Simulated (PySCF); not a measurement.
Several orderings of computed values.

Each SMILES stands for a single optimised conformer of the isolated species, non-relativistic unless stated; the electronic structure was computed with PySCF and density fitting.

Dipoles, sizes and rotational constants follow the conformer. The torsions of the flexible species, by atom-mapped SMILES:
- `[CH2:1]=[C:2]1[C@@H:3]([F:4])[C@@H:5]1[CH:6]([CH3:7])[CH3:8]`: C3–C5–C6–C7 -155°
- `[CH:1]#[C:2][CH2:3][NH:4][Si@H:5]([NH2:6])[C:7]([F:8])([F:9])[F:10]`: C2–C3–N4–Si5 14°, C3–N4–Si5–N6 -72°, N4–Si5–C7–F8 -58°, H–N6–Si5–N4 61°, H–N6–Si5–N4 -154°
- `[CH3:1][N:2]([CH3:3])[Si@@H:4]([SH:5])[N:6]([SiH3:7])[SiH3:8]`: C1–N2–Si4–S5 44°, N2–Si4–N6–Si7 -86°, H–S5–Si4–N2 53°
- `[CH2:1]=[CH:2][C@@H:3]1[C@@H:4]([C:5](=[O:6])[F:7])[CH2:8][C@@H:9]1[CH3:10]`: C1–C2–C3–C4 -133°, C3–C4–C5–O6 87°
- `[CH3:1][CH:2]1[CH2:3][C:4](=[CH:5][CH2:6][F:7])[CH2:8]1`: C4–C5–C6–F7 129°
- `[CH:1]#[C:2][P:3]([CH3:4])/[CH:5]=[CH:6]\[P@@H:7](=[S:8])[C:9]#[CH:10]`: C2–P3–C5–C6 93°, C5–C6–P7–S8 82°
- `[CH3:1][C:2]([CH3:3])=[P:4][CH2:5][CH2:6][P:7]([CH3:8])[CH3:9]`: C2–P4–C5–C6 178°, P4–C5–C6–P7 -179°, C5–C6–P7–C8 -78°
- `[CH2:1]=[C:2]([SiH2:3][SiH2:4])[CH:5]([F:6])[F:7]`: C1–C2–Si3–Si4 98°, C1–C2–C5–F6 -139°

The conformers of `CP(CP)C1CCCC1`, `C=C1CCC[C@H]1CF` and `C=C(C)P(CC)CCP` aren't listed.

Question: Rank by dipole moment, highest first (PBE0/pcSseg-1 at GFN2-xTB geometries).
A. `C#CCN[Si@H](N)C(F)(F)F`
B. `C#CP(C)/C=C\[P@@H](=S)C#C`
C. `CC1CC(=CCF)C1`
D. `CN(C)[Si@@H](S)N([SiH3])[SiH3]`
E. `C=C[C@@H]1[C@@H](C(=O)F)C[C@@H]1C`
F. `CC(C)=PCCP(C)C`
G. `C=C1[C@@H](F)[C@@H]1C(C)C`

Answer: B (4.65 D), A (3.62 D), E (3.45 D), C (2.50 D), D (2.17 D), G (1.98 D), F (1.28 D).

Question: Rank by smallest rotational constant, lowest first (GFN2-xTB).
A. `C(=O)(F)[C@@H]1[C@@H](C=C)[C@H](C1)C`
B. `C=C([SiH2][SiH2])C(F)F` [radical]
C. `CC1CC(=CCF)C1`
D. `[C@H]1(C(=C)[C@H]1F)C(C)C`
E. `C#CP(C)/C=C\[P@@H](=S)C#C`
F. `FC(F)(F)[Si@@H](N)NCC#C`

Answer: E (0.446 GHz), F (0.578 GHz), A (0.734 GHz), C (0.808 GHz), B (0.937 GHz), D (1.036 GHz).

Question: Rank by HOMO energy, highest first (PBE0/pcSseg-1 at GFN2-xTB geometries).
A. `CC(C)=PCCP(C)C`
B. `CC1CC(=CCF)C1`
C. `C=C[C@@H]1[C@@H](C(=O)F)C[C@@H]1C`
D. `CP(CP)C1CCCC1`

Answer: A (-6.50 eV), D (-6.69 eV), B (-7.15 eV), C (-7.72 eV).

By how much do the two ends of that ranking differ?

By 1.22 eV, between `CC(C)=PCCP(C)C` and `C=C[C@@H]1[C@@H](C(=O)F)C[C@@H]1C`.

Question: Rank by HOMO–LUMO gap, highest first (PBE0/pcSseg-1 at GFN2-xTB geometries).
A. `C=C1CCC[C@H]1CF`
B. `CCP(C(=C)C)CCP`
C. `C#CP(C)/C=C\[P@@H](=S)C#C`
D. `C=C[C@@H]1[C@@H](C(=O)F)C[C@@H]1C`

Answer: A (7.30 eV), D (7.19 eV), B (6.52 eV), C (4.85 eV).

Cost: 11 timed runs behind this (inputs of 14 to 25 atoms) needed 40 s to 3.1 min of wall time each (median 73 s), on one thread of various AMD EPYC, Arm Neoverse and Intel Xeon processors. The hosts were shared with other jobs, which can slow a run.
